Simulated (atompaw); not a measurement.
# Plane-wave convergence, PAW (atompaw) potential for H (Z = 1)

atompaw 4.2.0.5 input, output lines left out:

```
H 1
GGA-PBE loggrid 1500 logderivrange -3 5 201
1 0 0 0 0 0
1 0 0.5
0 0 0
v
1
1.30 1.00 1.10 0.70
y
1.45
n
y
0.4
y
2.5
n
custom rrkj gramschmidtortho sinc
2 0.5 troulliermartins
1.30
1.15
1.30
1.30
```

The pseudo-atom Hamiltonian at the reference potential is diagonalised in spherical Bessel functions j_l(qr) that vanish at 20 bohr, with q² up to the cutoff. All-electron valence levels (Ry): 1s -0.9320.

How do the lowest levels (Ry) of each channel move with the cutoff, and are there ghosts?

| cutoff (Ry) | s #1 | p #1 | d #1 | f #1 | Σ f·Δε (mRy) |
| --- | --- | --- | --- | --- | --- |
| 8 | -0.8931 | -0.1198 | -0.0093 | 0.0426 | 19.5 |
| 10 | -0.9085 | -0.1200 | -0.0093 | 0.0426 | 11.7 |
| 12 | -0.9184 | -0.1201 | -0.0093 | 0.0426 | 6.8 |
| 15 | -0.9245 | -0.1201 | -0.0093 | 0.0426 | 3.8 |
| 18 | -0.9293 | -0.1202 | -0.0093 | 0.0426 | 1.4 |
| 21 | -0.9307 | -0.1202 | -0.0093 | 0.0426 | 0.6 |
| 25 | -0.9315 | -0.1202 | -0.0093 | 0.0426 | 0.3 |
| 30 | -0.9319 | -0.1202 | -0.0093 | 0.0426 | 0.1 |
| 400 | -0.9320 | -0.1202 | -0.0093 | 0.0426 | 0.0 |

Result: no extra level below or beside the all-electron valence levels (s, p, d, f tested); 10 mRy is reached at 12 Ry and 1 mRy at 21 Ry.

The atompaw run behind this took 0.24 s of wall time on one thread (processor not recorded).
